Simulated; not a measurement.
Consider the cleavage of the Si–Si bond: `C=C[SiH](O)[SiH](O)O` + NH₃ → `N[SiH](O)O` + `C=C[SiH2]O`.

Isolated molecules relaxed with PBE0-D4/def2-TZVP; ΔE leaves out vibrations. CCSD(T)/CBS is the MP2 limit (def2-TZVPP, def2-QZVPP) plus CCSD(T) − MP2 in def2-TZVPP, frozen cores. This one scheme is used for every species. Functionals use def2-TZVPP. One conformer a species, not always the lowest.

(1) Is it downhill or uphill in electronic energy at CCSD(T)/CBS, and by how much? (An estimate is asked.)

(2) What do these levels give: ωB97X-V, PBE, PBE0, CCSD/def2-TZVPP, CCSD(T)/def2-TZVPP, HF/CBS(def2)? (An estimate is asked.)

Largest T1 diagnostic among the species: 0.012.

## Answers

(1) The calculation gave: Downhill: ΔE = -86.7 kJ/mol.

(2) Computed: ωB97X-V -83.2, PBE -70.6, PBE0 -79.3, CCSD/def2-TZVPP -91.7, CCSD(T)/def2-TZVPP -87.5, HF/CBS(def2) -114.0 kJ/mol.

In def2-TZVPP, CCSD(T) changes the Hartree–Fock value by +24.7 kJ/mol (the triples alone add +4.2 kJ/mol) and MP2 changes it by +19.0 kJ/mol. The D4 term adds +9.7 kJ/mol with B3LYP and +6.1 kJ/mol with PBE0; it sums over pairs of atoms, weighted by their polarisabilities, and B3LYP, whose exchange is more repulsive, gets the larger term.

B3LYP here is the variant with VWN-RPA as its local correlation; programs differ in this.

Wall times of runs on species here (4 to 15 atoms): PBE0-D4/def2-TZVPP single point (4 runs), 0.46 to 5.5 s each on 2 threads, plus one NVIDIA H100 GPU for one of the runs; PBE0-D4/def2-TZVP vibrational analysis (3 runs), 7.5 s to 4 min each on 2 threads. The processor was AMD EPYC 7R13 (where recorded). Some hosts and some GPUs were shared with other jobs. The program was a development build.
